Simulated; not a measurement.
Reactions of CH3BClFZn (`[F][Zn][CH2]BCl`).

Computed with an electronic-structure code on PBE0-D4/def2-TZVP structures; ΔE is electronic, products minus reactants. CBS: MP2 limit from def2 TZ/QZ plus the TZ coupled-cluster correction, frozen cores. This one scheme is used for every species. DFT in def2-TZVPP. B3LYP here is the variant with VWN-RPA as its local correlation; programs differ in this. Elements past krypton have def2 core potentials. For Sn outer-core shells are correlated without core-valence functions, which leaves a few kJ/mol of doubt a bond. Scalar relativity is left out up to krypton. One conformer a species, not always the lowest.

```tsv
reaction	ωB97X-V (eV)	B3LYP-D4 (eV)	CCSD(T)/CBS(def2) (eV)
`[F][Zn][CH2]BCl` + `[SiH3]S` → `[SiH3]BCl` + `[F][Zn][CH2]S`	1.84	1.83	1.87
`[F][Zn][CH2]BCl` + `CC(O)(F)F` → `CC(O)(F)BCl` + `F[CH2][Zn][F]`	1.70	1.63	1.73
`[F][Zn][CH2]BCl` + `OC(F)(F)F` → `FC(F)(F)OBCl` + `[CH3][Zn][F]`	-0.83	-0.85	-0.80
`[F][Zn][CH2]BCl` + `OCC(F)(F)F` → `FC(F)(F)COBCl` + `[CH3][Zn][F]`	-1.01	-1.04	-0.98
`[F][Zn][CH2]BCl` + H₂O → `OBCl` + `[CH3][Zn][F]`	-1.13	-1.15	-1.05
`[F][Zn][CH2]BCl` + HCl → `[F][Zn][Cl]` + `CBCl`	-1.04	-0.98	-1.03
`[F][Zn][CH2]BCl` + `C[S][SnH3]` → `C[S][Zn][F]` + `ClB[CH2][SnH3]`	-0.03	-0.02	-0.09
`[F][Zn][CH2]BCl` + H₂S → `SCBCl` + `[F][ZnH]`	0.74	0.77	0.84
`[F][Zn][CH2]BCl` + `CC(F)[SiH3]` → `CC([SiH3])BCl` + `F[CH2][Zn][F]`	0.49	0.48	0.51
`[F][Zn][CH2]BCl` + tert-butanol → `CC(C)(C)[O][Zn][F]` + `CBCl`	-0.05	-0.04	-0.05
```

Largest T1 diagnostic: 0.018, for `[F][ZnH]`.

Wall-clock times of runs on species here (2 to 16 atoms): PBE0-D4/def2-TZVPP single point (27 runs), 0.2 to 6 s each on 2 to 4 threads, plus one NVIDIA H100 GPU for 2 of the runs; PBE0-D4/def2-TZVP vibrational analysis (20 runs), 0.8 s to 4.9 min each on 2 to 4 threads, plus one NVIDIA H100 GPU for one of the runs. They ran on various AMD EPYC, Arm Neoverse and Intel Xeon processors (where recorded). Some hosts and some GPUs were shared with other jobs. The program was a development build.
